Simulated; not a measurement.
Species: neutral oganesson. Configuration: [Rn] 5f14 6d10 7s2 7p6 (a chosen configuration; the ground configuration is not known). Method: non-relativistic Kohn-Sham, PBE, spin-polarised, spherical densities, point nucleus; relativity is left out, which matters for an element this heavy; computed with a radial shooting solver on a logarithmic mesh with Libxc functionals.

Normalised radial functions P(r) = r R(r), r in bohr:

r	6d	7s
0.0005003	0.0000	0.0121
0.0008021	0.0000	0.0187
0.001286	0.0000	0.0283
0.002078	0.0001	0.0414
0.003332	0.0005	0.0563
0.005342	0.0020	0.0678
0.008564	0.0071	0.0633
0.01384	0.0245	0.0227
0.02219	0.0727	-0.0564
0.03557	0.1751	-0.1100
0.05749	0.2922	-0.0093
0.09216	0.1893	0.1503
0.1478	-0.2627	-0.0347
0.2369	-0.2779	-0.1728
0.3828	0.5006	0.2596
0.6137	0.1064	-0.1101
0.9839	-0.9860	-0.3214
1.59	-0.7588	0.5647
2.549	-0.1757	0.7019
4.087	-0.0115	0.2279
6.552	-0.0001	0.0216

6d: eigenvalue -45.248 eV, 3 radial nodes at r = 0.115, 0.284, 0.639 bohr, <r> = 1.27 bohr, 90 % of the charge inside 1.82 bohr. 7s: eigenvalue -14.864 eV, 6 radial nodes at r = 0.0161, 0.0588, 0.141, 0.290, 0.572, 1.19 bohr, <r> = 2.36 bohr, 90 % of the charge inside 3.38 bohr.

Time and hardware: the run behind this took 0.54 s on one thread (processor not recorded).
